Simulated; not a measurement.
Coulomb parameter of the 5d shell of the mercury ion Hg3+ in the model configuration [Xe] 4f14 5d8 6p1, as a second difference U = [E(n + 0.5) + E(n - 0.5) - 2 E(n)] / (0.5)^2 with all orbitals relaxed. "Bare": the charge of the atom changes with n. "Screened": the 6p shell takes up the change at fixed total charge, which measures U(5d,5d) + U(6p,6p) - 2 U(5d,6p). Calculated with a radial shooting solver on a logarithmic mesh with Libxc functionals: scalar-relativistic Kohn-Sham, PBE, spin-unpolarised, spherical densities, finite nucleus; Fermi nuclear charge, rms radius 5.4648 fm. Estimate both.

Answer. U(bare) = 14.373 eV, U(screened by 6p) = 2.639 eV, against the Slater integral F0(5d,5d) = 18.163 eV with frozen orbitals.

Run times: 5 timed runs behind this took 0.14 s of wall time each, on one thread (processor not recorded).
